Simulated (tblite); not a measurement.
A geometry optimisation, step by step.

Species: C₅H₃O₂S (doublet state).
Bonds: O1–C2 (double), C2–O3, C2–C4, C4–C5 (aromatic), C5–C6 (aromatic), C6–S7 (aromatic), S7–C8 (aromatic), C4–C8 (aromatic). Hydrogens: H9 on O3; H10 on C5; H11 on C8.
Bond orders are those of one Lewis drawing.

Computed with GFN2-xTB (tblite), gas phase: L-BFGS steps from a force-field or distance-geometry start until the largest atomic force falls under 0.01 eV/Å. 7 of its 29 geometries are shown.

Step 0: E = -638.4027 eV, largest atomic force 5.373 eV/Å
```
atom  x, y, z in Å  |  force x, y, z in eV/Å
O1      1.864   -0.813   -1.040   -1.583   2.678   2.312
C2      1.274    0.011   -0.286    2.988  -1.636  -1.681
O3      1.942    1.020    0.379   -0.535  -0.499  -0.371
C4     -0.185   -0.104   -0.057    2.156  -1.886  -1.903
C5     -0.900    0.701    0.751   -3.206   3.073   3.025
C6     -2.246    0.428    0.820    1.286  -1.552  -1.473
S7     -2.706   -0.998   -0.196    3.270   1.482   0.498
C8     -0.887   -1.104   -0.668   -2.697  -0.191   0.354
H9      2.929    1.195    0.296   -1.485  -0.998  -0.449
H10    -0.484    1.554    1.322   -0.207  -0.715  -0.487
H11    -0.596   -1.886   -1.346    0.013   0.245   0.175
```

Step 5: E = -639.3474 eV, largest atomic force 0.550 eV/Å
```
atom  x, y, z in Å  |  force x, y, z in eV/Å
O1      1.895   -0.762   -1.013    0.275  -0.146  -0.167
C2      1.298   -0.010   -0.294   -0.194   0.388   0.325
O3      1.874    1.008    0.378   -0.185  -0.036   0.019
C4     -0.161   -0.112   -0.059    0.460  -0.191  -0.234
C5     -0.922    0.746    0.780   -0.200   0.335   0.316
C6     -2.212    0.377    0.775    0.252   0.118   0.039
S7     -2.566   -0.969   -0.201   -0.434  -0.114  -0.001
C8     -0.932   -1.084   -0.650    0.250   0.035  -0.018
H9      2.836    1.105    0.247   -0.329  -0.331  -0.190
H10    -0.488    1.559    1.328   -0.032   0.041   0.027
H11    -0.617   -1.854   -1.317    0.137  -0.099  -0.116
```

Step 9: E = -639.3823 eV, largest atomic force 0.157 eV/Å
```
atom  x, y, z in Å  |  force x, y, z in eV/Å
O1      1.919   -0.747   -1.006   -0.010   0.122   0.099
C2      1.294   -0.004   -0.288   -0.069  -0.074  -0.043
O3      1.844    1.011    0.387    0.025   0.009   0.006
C4     -0.150   -0.115   -0.060   -0.124  -0.029  -0.006
C5     -0.916    0.758    0.789    0.089  -0.041  -0.034
C6     -2.197    0.380    0.774   -0.051   0.022   0.026
S7     -2.571   -0.971   -0.202    0.071   0.050   0.019
C8     -0.921   -1.084   -0.652   -0.059  -0.053  -0.015
H9      2.796    1.056    0.217    0.070  -0.018  -0.032
H10    -0.489    1.574    1.338   -0.014  -0.017  -0.019
H11    -0.603   -1.857   -1.323    0.073   0.028   0.001
```

Step 14: E = -639.3847 eV, largest atomic force 0.026 eV/Å
```
atom  x, y, z in Å  |  force x, y, z in eV/Å
O1      1.921   -0.739   -1.000   -0.009  -0.012  -0.007
C2      1.288   -0.002   -0.285    0.020   0.006  -0.001
O3      1.845    1.012    0.388    0.006   0.018   0.015
C4     -0.156   -0.118   -0.062   -0.002   0.011   0.014
C5     -0.914    0.755    0.788   -0.013  -0.001   0.000
C6     -2.198    0.383    0.777   -0.020  -0.015  -0.007
S7     -2.571   -0.967   -0.200   -0.011  -0.004   0.000
C8     -0.925   -1.088   -0.653   -0.003   0.000   0.000
H9      2.797    1.048    0.210   -0.002  -0.012  -0.011
H10    -0.488    1.572    1.335    0.022   0.009   0.000
H11    -0.593   -1.854   -1.325    0.012   0.001  -0.004
```

Step 19: E = -639.3849 eV, largest atomic force 0.012 eV/Å
```
atom  x, y, z in Å  |  force x, y, z in eV/Å
O1      1.919   -0.739   -1.000   -0.006  -0.003  -0.001
C2      1.287   -0.001   -0.284   -0.007   0.003   0.006
O3      1.846    1.013    0.389    0.002  -0.006  -0.005
C4     -0.157   -0.117   -0.060    0.003   0.000  -0.002
C5     -0.917    0.756    0.789   -0.001   0.001   0.002
C6     -2.200    0.382    0.776    0.006   0.004   0.001
S7     -2.572   -0.969   -0.200    0.004  -0.001  -0.001
C8     -0.925   -1.087   -0.653    0.006   0.003   0.002
H9      2.798    1.046    0.208    0.002  -0.001  -0.002
H10    -0.485    1.571    1.334   -0.012  -0.002   0.001
H11    -0.590   -1.853   -1.325    0.003   0.002   0.000
```

Step 23: E = -639.3849 eV, largest atomic force 0.017 eV/Å
```
atom  x, y, z in Å  |  force x, y, z in eV/Å
O1      1.916   -0.740   -1.000    0.003  -0.004  -0.003
C2      1.286   -0.001   -0.283    0.014  -0.004  -0.009
O3      1.848    1.012    0.388    0.003   0.008   0.006
C4     -0.157   -0.116   -0.059   -0.002   0.001   0.003
C5     -0.918    0.756    0.790    0.001  -0.005  -0.005
C6     -2.201    0.382    0.776   -0.008  -0.005  -0.002
S7     -2.571   -0.970   -0.201   -0.004   0.004   0.004
C8     -0.923   -1.087   -0.652   -0.006   0.002   0.002
H9      2.800    1.044    0.205    0.001  -0.004  -0.003
H10    -0.487    1.572    1.335   -0.006   0.005   0.006
H11    -0.587   -1.851   -1.325    0.006   0.003   0.002
```

Step 28: E = -639.3850 eV, largest atomic force 0.008 eV/Å
```
atom  x, y, z in Å  |  force x, y, z in eV/Å
O1      1.914   -0.741   -1.001    0.003   0.003   0.001
C2      1.287   -0.001   -0.284   -0.006   0.001   0.005
O3      1.850    1.012    0.388    0.001  -0.005  -0.006
C4     -0.157   -0.115   -0.058    0.002   0.001  -0.003
C5     -0.919    0.757    0.790   -0.003   0.002   0.003
C6     -2.203    0.381    0.776    0.003   0.002   0.001
S7     -2.570   -0.970   -0.202    0.000  -0.002  -0.002
C8     -0.923   -1.086   -0.652    0.003   0.001   0.000
H9      2.802    1.042    0.203    0.002   0.000   0.001
H10    -0.492    1.574    1.337   -0.002  -0.003  -0.001
H11    -0.583   -1.849   -1.324   -0.003  -0.001   0.001
```

**Question.** Summarise the path.

**Answer.** The energy falls by 22.65 kcal/mol from step 0 to step 28; nine tenths of that is first reached at step 4. It falls at every step. The largest force goes from 5.373 to 0.008 eV/Å. Among the bonds S7–C8 changes most, from 1.882 to 1.712 Å; the atoms move by 0.096 Å rms after alignment.

**Question.** Follow the three bonds and two angles with the largest change from start to end.

**Answer.** 
| step | E above end (kcal/mol) | largest force (eV/Å) | S7–C8 (Å) | C6–S7 (Å) | C4–C5 (Å) | C2–O3–H9 (°) | C6–C5–H10 (°) |
| --- | --- | --- | --- | --- | --- | --- | --- |
| 0 | 22.65 | 5.373 | 1.882 | 1.810 | 1.346 | 124.3 | 119.7 |
| 1 | 9.53 | 4.185 | 1.802 | 1.753 | 1.471 | 121.6 | 127.6 |
| 2 | 5.19 | 1.616 | 1.749 | 1.714 | 1.477 | 122.1 | 129.1 |
| 4 | 1.94 | 0.717 | 1.709 | 1.696 | 1.424 | 118.4 | 127.1 |
| 5 | 0.87 | 0.550 | 1.698 | 1.700 | 1.421 | 115.5 | 126.9 |
| 6 | 0.38 | 0.337 | 1.701 | 1.706 | 1.428 | 113.3 | 127.0 |
| 7 | 0.22 | 0.268 | 1.706 | 1.708 | 1.434 | 112.1 | 127.2 |
| 9 | 0.06 | 0.157 | 1.714 | 1.708 | 1.438 | 110.6 | 127.1 |
| 10 | 0.03 | 0.103 | 1.714 | 1.707 | 1.438 | 110.2 | 126.9 |
| 11 | 0.02 | 0.074 | 1.713 | 1.707 | 1.437 | 110.2 | 126.7 |
| 12 | 0.01 | 0.042 | 1.712 | 1.707 | 1.436 | 110.2 | 126.7 |
| 13 | 0.01 | 0.028 | 1.712 | 1.708 | 1.436 | 110.2 | 126.7 |
| 15 | 0.00 | 0.025 | 1.712 | 1.708 | 1.435 | 110.1 | 126.9 |
| 16 | 0.00 | 0.018 | 1.712 | 1.708 | 1.435 | 110.0 | 127.0 |
| 17 | 0.00 | 0.013 | 1.712 | 1.708 | 1.435 | 109.9 | 127.0 |
| 18 | 0.00 | 0.013 | 1.712 | 1.708 | 1.435 | 109.9 | 127.1 |
| 19 | 0.00 | 0.012 | 1.712 | 1.708 | 1.435 | 109.9 | 127.2 |
| 21 | 0.00 | 0.012 | 1.712 | 1.708 | 1.435 | 110.0 | 127.2 |
| 22 | 0.00 | 0.014 | 1.712 | 1.708 | 1.435 | 110.0 | 127.2 |
| 23 | 0.00 | 0.017 | 1.712 | 1.708 | 1.435 | 110.0 | 127.2 |
| 24 | 0.00 | 0.014 | 1.712 | 1.708 | 1.435 | 110.0 | 127.1 |
| 26 | 0.00 | 0.013 | 1.712 | 1.708 | 1.435 | 109.9 | 127.1 |
| 27 | 0.00 | 0.013 | 1.712 | 1.708 | 1.435 | 109.9 | 127.0 |
| 28 | 0.00 | 0.008 | 1.712 | 1.708 | 1.435 | 109.9 | 127.0 |

The cost below is that of the whole relaxation. Hardware: Arm Neoverse V2, one thread (shared host). Cost: 0.12 s of wall time.
